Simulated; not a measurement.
The numbers below are computed, except where a source is named.
The krypton ion Kr10+, configuration [Ar] 3d8. Code: a radial shooting solver on a logarithmic mesh with Libxc functionals. Model: Dirac Kohn-Sham, PW91, spin-unpolarised, spherical densities, point nucleus; open shells fill j = l - 1/2 first.

Spin-orbit splittings of the eigenvalues, e(l+1/2) - e(l-1/2), with zeta = 2 splitting/(2l+1) and mean radii in bohr:

shell,occ.,splitting (eV),zeta (eV),<r> j=l-1/2,<r> j=l+1/2
2p,6,53.94,35.96,0.1572,0.1612
3p,6,8.528,5.685,0.5151,0.5242
3d,8,1.505,0.6019,0.5087,0.5116
4p,0,1.853,1.235,1.250,1.264
4d,0,0.3167,0.1267,1.383,1.387

Cost: the run behind this took 0.14 s of wall time on one thread of Arm Neoverse N1. The host was shared with other jobs.
